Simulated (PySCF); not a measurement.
Spectrum to structure. Method: TDDFT B3LYP/def2-SVPD, vertical, gas phase, core orbitals frozen in the response (PySCF 2.14.0, density-fitted response routines). Geometries: GFN2-xTB, one conformer each.

```
state  E (eV)  λ (nm)       f
   S1    4.14   299.7   0.018
   S2    5.56   223.2   0.209
   S3    5.62   220.6   0.022
   S4    6.17   201.0   0.012
   S5    6.26   198.2   0.030
   S6    6.32   196.3  0.0071
   S7    6.61   187.6   0.018
   S8    6.71   184.8   0.072
```

Triplets computed (Tamm–Dancoff): 3.53, 4.14, 5.51 eV.

Orbital energies (eV): HOMO-3 -9.26, HOMO-2 -8.74, HOMO-1 -7.98, HOMO -7.18, LUMO -1.61, LUMO+1 -0.62, LUMO+2 -0.20.

Question: Which structure fits?
A. `[SiH3]O[SiH]1CC=CC1`
B. `O=CC/C=C\[SiH2][SiH3]`
C. `C/C=C/C=C\CO`

Answer: B. Its S1, at 4.14 eV, is the lowest among the candidates; the nearest of the others has S1 at 5.28 eV. S1 is HOMO→LUMO (74%), HOMO-1→LUMO (11%), HOMO→LUMO+1 (11%). Löwdin shares by element: HOMO oxygen 39%, carbon 33% or more (atoms not listed hold the other 28%); LUMO carbon 52% or more, oxygen 20% (atoms not listed hold the other 28%). At the same level the other candidates give, for their lowest levels:
- `[SiH3]O[SiH]1CC=CC1`: 6.12 eV (f 0.002); 6.39 eV (f 0.005); 6.63 eV (f 0.000); 6.85 eV (f 0.003); 6.90 eV (f 0.053); T1 4.52 eV; HOMO -6.86, LUMO -0.10 eV
- `C/C=C/C=C\CO`: 5.28 eV (f 0.634); 5.85 eV (f 0.002); 5.94 eV (f 0.099); 6.11 eV (f 0.012); 6.16 eV (f 0.000); T1 3.08 eV; HOMO -6.23, LUMO -1.01 eV

Shape of the structure used: `[O:1]=[CH:2][CH2:3]/[CH:4]=[CH:5]\[SiH2:6][SiH3:7]`: O1–C2–C3–C4 116°, C2–C3–C4–C5 92°, C4–C5–Si6–Si7 85°.

Cost: 3 timed runs behind this (TDDFT B3LYP/def2-SVPD; inputs of 17 atoms) took 29 to 62 s of wall time each, on one thread of Arm Neoverse V1 or Arm Neoverse V2. The hosts were shared with other jobs, which can slow a run.
